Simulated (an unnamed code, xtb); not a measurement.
## CHBrFSi−: where a starting geometry ends

The starting geometry of this gas-phase singlet has its atoms placed at random.

```csv
atom,x (Å),y (Å),z (Å)
C,0.3451,1.5125,-1.1912
Br,-0.0535,0.4386,1.7155
F,-0.2150,1.6470,-0.1901
Si,-1.0893,-1.1244,0.6963
H,-0.1353,-1.6810,-0.0329
```

Guess where an optimisation with r2SCAN-D4/def2-SVPD ends from this start.

It ends as `F/[C-]=[SiH]\Br`. Distances that change by over a tenth: C1–F3 (1.16 → 1.36 Å), Br2–Si4 (2.13 → 2.48 Å), Si4–H5 (1.32 → 1.49 Å). Contacts that close: C1–Si4 (3.55 → 1.73 Å).

The energy falls by 6.30 eV over 23 steps:

```
step  E − E(last) (eV)
   1             6.297
   3             3.416
   6             1.361
   8             0.557
  11             0.131
  13             0.121
  16             0.009
  18             0.002
  21             0.000
  23             0.000
```

Final geometry (Å):

```tsv
atom	x (Å)	y (Å)	z (Å)
C	-0.2304	0.8325	-1.0185
Br	-0.2421	-0.4080	2.8428
F	-0.2512	2.1865	-1.1483
Si	-0.2269	-0.1948	0.3753
H	-0.1974	-1.6235	-0.0537
```

From the same start GFN2-xTB reaches the same bonding as this run.

From so rough a start the end depends on the optimiser's path, so another program may land elsewhere. The end wasn't checked by frequencies. Run with the unnamed code, 66 s on 2 threads of Arm Neoverse V2 (shared host).
